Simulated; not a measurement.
The einsteinium ion Es25+, 74 electrons, occupied as [Xe] 4f14 5d6. Calculated with a radial shooting solver on a logarithmic mesh with Libxc functionals: non-relativistic Kohn-Sham, LDA (Slater exchange, Perdew-Wang correlation), spin-unpolarised, spherical densities, point nucleus; relativity is left out, which matters for an element this heavy.

Normalised radial functions P(r) = r R(r), r in bohr:

```
   r/bohr * 4d (the largest magnitude, 2, reaches the edge; | marks zero)
 0.000509                             *
0.0005831                             *
0.0006627                             *
0.0007593                             *
 0.000863                             *
0.0009887                             *
 0.001124                             *
 0.001287                             *
 0.001463                             *
 0.001676                             *
 0.001905                             *
 0.002183                             *
 0.002481                             *
 0.002842                             *
 0.003256                             *
 0.003701                             *
  0.00424                             *
 0.004819                             *
 0.005521                             *
 0.006275                             *
  0.00719                             *
 0.008171                             *
 0.009362                             *
  0.01064                             *
  0.01219                             |*
  0.01385                             |*
  0.01587                             |*
  0.01819                             | *
  0.02067                             | *
  0.02368                             |  *
  0.02691                             |   *
  0.03083                             |    *
  0.03505                             |     *
  0.04015                             |       *
  0.04563                             |         *
  0.05228                             |           *
  0.05942                             |             *
  0.06808                             |              *
  0.07799                             |               *
  0.08864                             |               *
   0.1016                             |              *
   0.1154                             |           *
   0.1322                             |      *
   0.1503                             |*
   0.1722                      *      |
   0.1957               *             |
   0.2242        *                    |
   0.2548    *                        |
    0.292  *                          |
   0.3318   *                         |
   0.3802      *                      |
   0.4356           *                 |
    0.495                *            |
   0.5672                     *       |
   0.6446                        *    |
   0.7385                           * |
   0.8394                            *|
   0.9616                             *
    1.093                             *
    1.252                             *
    1.423                             *
     1.63                             *
    1.853                             *
    2.123                             *
```

4d: eigenvalue -1587.9 eV, 1 radial node at r = 0.153 bohr, <r> = 0.321 bohr, 90 % of the charge inside 0.472 bohr.

Cost: the calculation behind this took 0.1 s of wall time on one thread (processor not recorded).
